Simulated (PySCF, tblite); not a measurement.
Isomers of C2H9NO2Si3, one GFN2-xTB conformer each. Single-point energies are computed at PBE0/pcSseg-1 (PySCF, gas phase, no added dispersion term), electronic only.

```tsv
SMILES	GFN2-xTB relative energy (kJ/mol)
O[SiH2]O[Si@@H]1C=C[SiH2]N1	0.0
O[Si@]1(N([SiH3])[SiH3])C=CO1	181.4
N#C[Si@H]([SiH3])OCO[SiH3]	301.2
```

Conformers: `[OH:1][SiH2:2][O:3][Si@@H:4]1[CH:5]=[CH:6][SiH2:7][NH:8]1` with H–O1–Si2–O3 -6°, O1–Si2–O3–Si4 13°, Si2–O3–Si4–C5 81°; `[OH:1][Si@:2]1([N:3]([SiH3:4])[SiH3:5])[CH:6]=[CH:7][O:8]1` with H–O1–Si2–N3 -165°, O1–Si2–N3–Si4 -18°; `[N:1]#[C:2][Si@H:3]([SiH3:4])[O:5][CH2:6][O:7][SiH3:8]` with C2–Si3–O5–C6 67°, Si3–O5–C6–O7 16°, O5–C6–O7–Si8 -167°.

Q: What does PBE0/pcSseg-1 give for the same structures?

A: 
```
                       SMILES  PBE0/pcSseg-1 E (Eh)  PBE0/pcSseg-1 (kJ/mol)  GFN2-xTB (kJ/mol)  point group
  O[SiH2]O[Si@@H]1C=C[SiH2]N1           -1154.72680                     0.0                0.0           C1
O[Si@]1(N([SiH3])[SiH3])C=CO1           -1154.65354                   192.3              181.4           C1
   N#C[Si@H]([SiH3])OCO[SiH3]           -1154.58512                   372.0              301.2           C1
```

Both levels put the same isomer lowest; measured from each level's own lowest isomer, the values differ by up to 70.8 kJ/mol (N#C[Si@H]([SiH3])OCO[SiH3]: 301.2 against 372.0). As drawn, the lowest has an O–H bond, an N–H bond and a C=C bond outside aromatic rings, which the highest lacks; the highest has a C≡N group and an Si–Si bond, which the lowest lacks.

Q: Which frontier levels, dipoles and rotational constants go with these structures?

A: 
```
                       SMILES  HOMO (eV, PBE0/pcSseg-1)  LUMO (eV)  dipole (D)       A, B, C (MHz)
  O[SiH2]O[Si@@H]1C=C[SiH2]N1                     -7.90      -0.98        2.15  2141, 857.3, 736.7
O[Si@]1(N([SiH3])[SiH3])C=CO1                     -6.78      -0.21        1.08   1751, 1079, 761.0
   N#C[Si@H]([SiH3])OCO[SiH3]                     -8.25      -1.09        3.70  1318, 850.3, 749.9
```

Q: What happens when harmonic zero-point energies from GFN2-xTB frequencies are added?

A: 
```
                       SMILES  ZPE (kJ/mol)  electronic (kJ/mol)  with ZPE (kJ/mol)
  O[SiH2]O[Si@@H]1C=C[SiH2]N1         281.7                  0.0                0.0
O[Si@]1(N([SiH3])[SiH3])C=CO1         271.5                192.3              182.1
   N#C[Si@H]([SiH3])OCO[SiH3]         265.8                372.0              356.1
```

The zero-point energies span 15.9 kJ/mol. The order is unchanged.

Wall-clock times with 17 atoms in the input: PBE0/pcSseg-1 NMR shielding in PySCF (3 runs), 63 to 71 s each. They ran on one thread of Arm Neoverse N1. The times give a sense of scale. The hosts were shared with other jobs.
